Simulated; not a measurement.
Species: Nb XXXIV. Configuration: [He] 2s2 2p4. Calculated with a radial shooting solver on a logarithmic mesh with Libxc functionals: scalar-relativistic Kohn-Sham, r2SCAN, spin-unpolarised, spherical densities, finite nucleus; meta-GGA in the generalised Kohn-Sham scheme; Fermi nuclear charge, rms radius 4.324 fm.

Normalised radial functions P(r) = r R(r), r in bohr:

| r | 2p | 3s |
|---|---|---|
| 0.001373 | 0.0050 | 0.1357 |
| 0.00189 | 0.0089 | 0.1800 |
| 0.002624 | 0.0161 | 0.2385 |
| 0.003642 | 0.0291 | 0.3118 |
| 0.005056 | 0.0526 | 0.4003 |
| 0.007019 | 0.0943 | 0.5004 |
| 0.009666 | 0.1652 | 0.5991 |
| 0.01342 | 0.2885 | 0.6793 |
| 0.01863 | 0.4908 | 0.6993 |
| 0.02586 | 0.8043 | 0.6021 |
| 0.0359 | 1.2499 | 0.3267 |
| 0.04983 | 1.8055 | -0.1503 |
| 0.06862 | 2.3476 | -0.7221 |
| 0.09526 | 2.6826 | -1.1350 |
| 0.1322 | 2.5403 | -0.9476 |
| 0.1836 | 1.8578 | 0.0591 |
| 0.2548 | 0.9513 | 1.3736 |
| 0.3509 | 0.3081 | 1.9164 |
| 0.4872 | 0.0496 | 1.3253 |
| 0.6763 | 0.0031 | 0.4388 |
| 0.9388 | 0.0001 | 0.0579 |

2p: eigenvalue -4321.4 eV, 0 radial nodes, <r> = 0.132 bohr, 90 % of the charge inside 0.212 bohr. 3s (empty): eigenvalue -1857.3 eV, 2 radial nodes at r = 0.0455, 0.181 bohr, <r> = 0.363 bohr, 90 % of the charge inside 0.526 bohr.

Time and hardware: the calculation behind this took 0.04 s (wall time) on one thread (processor not recorded).
